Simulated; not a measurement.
`[CH3][AlH-]([CH3])[OH2+]`. Charge 0, multiplicity 1.

```xyz
13

C    -0.964   -1.527    0.696
Al    0.064    0.139    0.551
C     1.636    0.188   -0.644
O    -1.150    1.354   -0.565
H    -0.438   -2.260    1.318
H    -1.945   -1.371    1.156
H    -1.128   -2.000   -0.278
H     0.065    1.136    1.818
H     2.455   -0.411   -0.230
H     2.041    1.196   -0.791
H     1.427   -0.235   -1.634
H    -1.369    2.132   -0.040
H    -0.695    1.661   -1.357
```

Problem. Give the diagnostics of a CCSD(T)/def2-TZVPP run (frozen core). (Best estimate.)

Solution. The program gave: T1 = 0.0089, largest single amplitude 0.007, largest double 0.017, (T) share of the correlation energy 3.3 %, 8 CCSD cycles. The RHF solution is stable towards an unrestricted one. T1 lies under the customary mark of 0.02 for closed shells.
